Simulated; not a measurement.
Sn2+, configuration [Kr] 4d8 5s2 5p2 (not the ground configuration).

Method: Dirac Kohn-Sham, BLYP, spin-unpolarised, spherical densities, finite nucleus; open shells are shared between the two j in proportion to 2j + 1; Fermi nuclear charge, rms radius 4.6519 fm; computed with a radial shooting solver on a logarithmic mesh with Libxc functionals.

Energy parts (hartree):
total: -6176.53039
kinetic: 6504.09520
electron-nucleus: -14936.54115
Hartree: 2420.44588
exchange-correlation: -164.53033

Orbitals (lengths in bohr, moments of r in powers of bohr; r(max) is where P^2 peaks):
1s1/2: occ. 2; eigenvalue (hartree) -1066.921; r(max) 0.01877; <r> 0.02905
2s1/2: occ. 2; eigenvalue (hartree) -162.1283; r(max) 0.1062; <r> 0.1251
2p1/2: occ. 2; eigenvalue (hartree) -151.5440; r(max) 0.08178; <r> 0.1058
2p3/2: occ. 4; eigenvalue (hartree) -143.0648; r(max) 0.08631; <r> 0.1112
3s1/2: occ. 2; eigenvalue (hartree) -32.29953; r(max) 0.3077; <r> 0.3391
3p1/2: occ. 2; eigenvalue (hartree) -28.00025; r(max) 0.2940; <r> 0.3298
3p3/2: occ. 4; eigenvalue (hartree) -26.45105; r(max) 0.3043; <r> 0.3410
3d3/2: occ. 4; eigenvalue (hartree) -18.85029; r(max) 0.2491; <r> 0.3124
3d5/2: occ. 6; eigenvalue (hartree) -18.53025; r(max) 0.2521; <r> 0.3159
4s1/2: occ. 2; eigenvalue (hartree) -6.10097; r(max) 0.7428; <r> 0.8105
4p1/2: occ. 2; eigenvalue (hartree) -4.65530; r(max) 0.7671; <r> 0.8527
4p3/2: occ. 4; eigenvalue (hartree) -4.36638; r(max) 0.7910; <r> 0.8805
4d3/2: occ. 3.2; eigenvalue (hartree) -2.07176; r(max) 0.8637; <r> 1.030
4d5/2: occ. 4.8; eigenvalue (hartree) -2.02896; r(max) 0.8723; <r> 1.042
5s1/2: occ. 2; eigenvalue (hartree) -1.14472; r(max) 1.838; <r> 2.062
5p1/2: occ. 0.666667; eigenvalue (hartree) -0.81436; r(max) 2.084; <r> 2.384
5p3/2: occ. 1.33333; eigenvalue (hartree) -0.78005; r(max) 2.154; <r> 2.461
6s1/2: occ. 0; eigenvalue (hartree) -0.37761; r(max) 4.385; <r> 4.671

The highest occupied level is 5p3/2 at -21.226 eV. The electron density at the nucleus is 1.913e+05 e/bohr^3. The density falls to 0.001 e/bohr^3 at r = 4.03 bohr.

Run time: the run behind this took 0.13 s of wall time on one thread of Arm Neoverse V2. The host was shared with other jobs, which can slow a run.
